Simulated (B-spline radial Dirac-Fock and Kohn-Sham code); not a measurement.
## Hs⁷⁺: non-radiative channels of the N3 vacancy

System: the Hs⁷⁺ ion, configuration 1s2 2s2 2p6 3s2 3p6 3d10 4s2 4p6 4d10 4f14 5s2 5p6 5d10 5f14 6s2 6p6 6d1 (predicted ground configuration).

These are calculated numbers from a radial finite-basis atomic code; the model is independent-particle radiative and Coulomb Auger rates from relativistic LDA hole-state orbitals, with Dirac-Fock energies. Kinetic energies are configuration averages from the vacuum level; the two-hole energies are estimated from single-hole states.

```tsv
transition	kinetic energy (eV)	width (meV)	share (%)
N3-N4O5	10.95	342	3.6
N3-N5O4	86.28	1400	14.8
N3-N5O5	111.4	1640	17.3
N3-N6O1	141.6	177	1.9
N3-N7O1	169.9	403	4.3
N3-N5P1	233.4	314	3.3
N3-N5P2	272.6	314	3.3
N3-N7O2	273.2	236	2.5
N3-N5O6	291.8	315	3.3
N3-N5O7	296.7	373	3.9
N3-N5P3	309.3	251	2.6
N3-N6O3	410.7	579	6.1
N3-N7O3	439.0	697	7.4
N3-N7O7	802.0	144	1.5
N3-O3O5	1060.3	146	1.5
N3-O3O7	1243.0	139	1.5
```

Coster-Kronig rates are the weakest part of this model and often come out 1.5 to 2.5 times too large. The listed channels hold 79 % of the non-radiative rate. Summed by principal shells, of 9.47 eV in all: NNO 74.2 %, NNP 14.7 %, NOO 9.3 %, NOP 1.6 %.
